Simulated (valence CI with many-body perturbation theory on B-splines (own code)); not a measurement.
**Lr³¹⁺: key properties**

Method: configuration interaction combined with many-body perturbation theory (CI+MBPT): four valence electrons over a frozen Dirac-Fock core [Xe] 4f14, radial functions for each j: 9 s, 9 p, 10 d, 8 f, 5 g, 3 h, 1 i, with the one-electron correlation potential Σ1 (screened to all orders), the two-electron term Σ2, the three-electron term Σ3, Breit, model QED; selected single and double excitations, second order for the rest (own B-spline code, finite nucleus).

The last digits are not significant, and no measured levels were compared; by estimate large intervals hold to a few tenths of a per cent, small ones and those within an open d or f shell to about a per cent. The list stops below the first excitations out of the core. Only levels of the ground parity were solved; by the run's estimate the other parity begins above the list, which can be wrong where configurations are misplaced.

Levels are named by their leading jj configuration (3d3/2^4 stands for four electrons in 3d with j = 3/2), which in mixed levels can hold well under half, so a name can repeat and another be missing.

Rates and lifetimes use the calculated energies. Strong lines usually hold to 10 to 20 %, long lifetimes can be off by a factor of two.

Q: What is the ground level?

A: (5d3/2^4) J=0, composition 60 % 5d4 3P + 25 % 5d4 5D + 14 % 5d4 1S.

Q: Name the longest-lived excited levels whose lifetime is computed, and their main decay.

A: (5d3/2^3 5d5/2) J=3 at 25.65 eV lives 61.4 ms, mostly by M1 to (5d3/2^3 5d5/2) J=4. The lifetime of (5d3/2^3 5d5/2) J=4 is too uncertain to give, and may be longer.

Q: What is the ionisation energy?

A: 985.74 eV; NIST lists 985 ± 4 eV (theoretical).

Q: How well does LS coupling describe the low levels?

A: Among the lowest 20 levels the leading LS term, summed over configurations, holds 48 % on average. For single configurations the figures are 48 % in LS and 98 % in jj coupling. Terms mix most in the J = 4 level at 24.18 eV, where the leading one holds 28 %.

Run time: the calculation behind this needed 4.5 min on one thread of Intel Xeon Platinum 8259CL (Skylake/Cascade Lake). The host was shared, so the time is rough.
